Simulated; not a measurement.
Reactions of `COC1(F)C=C1`.

Gas-phase electronic energies from the program, PBE0-D4/def2-TZVP geometries. CBS: MP2 limit from def2 TZ/QZ plus the TZ coupled-cluster correction, frozen cores. This one scheme is used for every species, atoms too. DFT in def2-TZVPP. Open shells (•) are unrestricted, without spin–orbit coupling. Spin–orbit coupling would lower the free atoms: a little for C, F, O. Bonds to Br, Ga, V are less sure, by a few kJ/mol each and by 10 to 20 or more in all where they break to atoms, as the def2 sets lack core-valence functions. Scalar relativity is left out up to krypton. One conformer a species, not always the lowest.

```csv
reaction,PBE-D4 (kcal/mol),CCSD(T)/CBS(def2) (kcal/mol)
`COC1(F)C=C1` + HBr → `FC1(Br)C=C1` + CH₃OH,2.5,3.4
`COC1(F)C=C1` + `[O]=[V]([OH])([OH])[OH]` → `C[O][V](=[O])([OH])[OH]` + `OC1(F)C=C1`,0.6,1.3
`COC1(F)C=C1` + H₂ → `FC1C=C1` + CH₃OH,-12.3,-14.1
`COC1(F)C=C1` → `C#CCOCF`,-7.8,-13.4
`COC1(F)C=C1` → `C=C(O)C(=C)F`,-39.3,-39.7
`COC1(F)C=C1` → 4 C• + F• + 5 H• + O•,1130.3,1084.7
`COC1(F)C=C1` → `C#COC(C)F`,-6.0,-9.3
`COC1(F)C=C1` + `C[O][GaH][OH]` → `C[O][GaH][O]C` + `OC1(F)C=C1`,3.6,4.4
`COC1(F)C=C1` → `OC(F)C1C=C1`,-7.0,-8.8
`COC1(F)C=C1` → `[CH2]` (triplet) + `OC1(F)C=C1`,95.3,93.6
```

Largest T1 diagnostic: 0.032, for `[O]=[V]([OH])([OH])[OH]`, so its coupled-cluster energy is less sure.

Wall times of runs on species here: PBE0-D4/def2-TZVP vibrational analysis (11 runs), 0.15 s to 3.5 min each. They ran on 2 to 4 threads of various AMD EPYC and Arm Neoverse processors (where recorded), plus one NVIDIA H100 GPU for 2 of the runs. Some shared hosts and GPUs; development build.
